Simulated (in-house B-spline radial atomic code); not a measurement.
# Bk5+: [Rn] 5f6

Computed with an all-electron radial atomic-structure program (B-spline basis): Dirac-Kohn-Sham LC-wPBE, spherical fractional occupations, Fermi nucleus of rms radius 5.81532 fm.

Z_r = [3n² - l(l+1)]/(2<r>); Z_e = n√(-2ε); the last column is Slater's effective charge. Values are occupation-weighted means over j. An effective charge above Z reflects the relativistic contraction of the inner shells.

```tsv
shell	electrons	ε (eV)	<r> (bohr)	Z_r	Z_e	Slater
1s	2	-131770	0.0126	119.00	98.41	96.70
2s	2	-25175	0.05203	115.32	86.03	92.85
2p	6	-21024	0.04906	101.92	78.62	92.85
3s	2	-6515.6	0.1358	99.43	65.65	85.75
3p	6	-5355.6	0.1401	89.21	59.52	85.75
3d	10	-4223.7	0.1295	81.10	52.86	75.85
4s	2	-1763.2	0.2936	81.74	45.54	69.25
4p	6	-1378.5	0.3161	72.77	40.26	69.25
4d	10	-960.14	0.3299	63.66	33.60	57.85
4f	14	-559.7	0.3219	55.92	25.66	46.45
5s	2	-454.58	0.6015	62.34	28.90	39.35
5p	6	-330.46	0.6736	54.18	24.64	39.35
5d	10	-191.23	0.7841	44.00	18.75	25.85
6s	2	-118.95	1.285	42.01	17.74	14.15
6p	6	-85.215	1.52	34.86	15.02	14.15
5f	6	-63.29	1.077	29.25	10.78	17.25
```

The least bound orbital is 5f7/2 at -62.53 eV, while the most diffuse is 6p3/2 (<r> = 1.584 bohr against 1.086 bohr): energy order and size order differ.

Spin-orbit splittings of the orbital energies (j = l + 1/2 above j = l - 1/2 when positive): 2p 4995 eV, 3p 1167 eV, 3d 229.3 eV, 4p 312.3 eV, 4d 56.35 eV, 4f 15.34 eV, 5p 78.79 eV, 5d 11.9 eV, 6p 15.27 eV, 5f 1.785 eV.

For the 1s electron the small component carries 14.4 % of the norm, the zero-frequency Breit interaction raises the level by 616.7 eV, self-energy by 436.4 eV, and vacuum polarisation lowers it by 118 eV.

Caution: exact exchange at fractional occupations of open shells leaves self-interaction of up to several eV.

The run behind this took 12 s of wall time on one thread (processor not recorded).
